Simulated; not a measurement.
Computed with an electronic-structure code on PBE0-D4/def2-TZVP structures; ΔE is electronic, products minus reactants. CCSD(T)/CBS is the MP2 limit (def2-TZVPP, def2-QZVPP) plus CCSD(T) − MP2 in def2-TZVPP, frozen cores. This one scheme is used for every species. DFT in def2-TZVPP. B3LYP here is the variant with VWN-RPA as its local correlation; programs differ in this. One conformer a species, not always the lowest.

`C[SiH]1C[SiH2]C1` + `N=C=S` → `CN=C=S` + `C1[SiH2]C[SiH2]1`  (substitution at a C–Si bond)

```
          level  ΔE (kcal/mol)
         PBE-D4           14.6
      r2SCAN-D4           15.8
       B3LYP-D4           13.9
        ωB97X-V           14.0
  HF/def2-TZVPP           10.6
CCSD/def2-TZVPP           14.3
 MP2/def2-QZVPP           15.1
   HF/CBS(def2)           10.6
```

Problem. What does CCSD(T)/CBS give? (Estimate.)

Solution. The calculation gave: +15.2 kcal/mol. The listed levels differ from it by -0.6, 0.6, -1.3, -1.2, -4.6, -0.9, -0.1, -4.6 kcal/mol.

Largest T1 diagnostic among the species: 0.019.

The D4 term adds +1.0 kcal/mol with B3LYP and +0.6 kcal/mol with PBE0; it sums over pairs of atoms, weighted by their polarisabilities, and B3LYP, whose exchange is more repulsive, gets the larger term. In def2-TZVPP, CCSD(T) changes the Hartree–Fock value by +4.4 kcal/mol (the triples alone add +0.7 kcal/mol) and MP2 changes it by +4.4 kcal/mol.

CCSD(T)/CBS has its own doubt, a few kJ/mol and more with outer-core shells, so smaller differences from it don't rank the levels.

Wall-clock times of runs on species here (4 to 15 atoms): PBE-D4/def2-TZVPP single point (4 runs), 1.2 to 3.1 s each; r2SCAN-D4/def2-TZVPP single point (4 runs), 2.7 to 5.5 s each; PBE0-D4/def2-TZVP relaxation (4 runs), 17 to 37 s each; PBE0-D4/def2-TZVP vibrational analysis (3 runs), 20 s to 2.3 min each. They ran on 2 to 4 threads of AMD EPYC 7B13 or AMD EPYC 7R13 (where recorded). Some hosts were shared with other jobs. The program was a development build.
